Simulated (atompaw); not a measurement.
# LDA (PW92) PAW (atompaw) dataset for tin (Sn), scalar-relativistic all-electron reference.

- Element: Sn (Z = 50)
- Generator: atompaw 4.2.0.5
- Type: PAW
- Functional: LDA (PW92)
- Relativity: scalar-relativistic
- Frozen core: [Kr]
- Valence charge: 14
- Reference configuration: 4d10 5s2 5p1.75 (charge +0.25)
- Partial waves: 5s (bound): rc 3.00 bohr; 5s channel at 2.15 Ry: rc 1.80 bohr; 5p (bound): rc 3.00 bohr; 5p channel at 0.05 Ry: rc 3.00 bohr; 4d (bound): rc 1.35 bohr; 4d channel at -0.45 Ry: rc 1.35 bohr
- Local potential: bessel scheme, radius 2.10 bohr
- Core correction: smooth core density matched at 1.90 bohr
- Augmentation charge: besselshape compensation charge, radius 2.26 bohr; PAW radius 3.00 bohr; waves and projectors: custom rrkj vanderbiltortho

All-electron outer shells of the reference configuration (LDA (PW92), scalar-relativistic, ld1.x):

```tsv
shell	level (eV)	outermost node (bohr)	outermost maximum (bohr)
4s	-135.50	0.40	0.74
4p	-91.41	0.41	0.79
4d	-27.75	0.39	0.88
5s	-12.52	0.98	1.99
5p	-5.41	1.09	2.49
```

(1) Estimate the cutoffs (Ry, on a coarse ladder) from which the occupation-weighted sum of valence levels, in a spherical-Bessel basis at the reference potential, stays within 10 and 1 mRy of its value at 400 Ry.

(2) Does the potential have ghost states?

(3) Is the overlap operator S = 1 + Σ q|β⟩⟨β| positive definite (Bessel basis up to 400 Ry)?

(4) Which valence shell sets the plane-wave cutoff?

Results:

(1) 80 Ry and 140 Ry.

(2) No extra level below or beside the all-electron valence levels (s, p, d, f tested).

(3) Yes: its lowest eigenvalue is 0.46 (s channel).

(4) 4d: its level needs 80 Ry to come within 1 mRy, against 6 Ry for 5s.

Time and hardware: the atompaw run behind this took 5.3 s on one thread (processor not recorded).
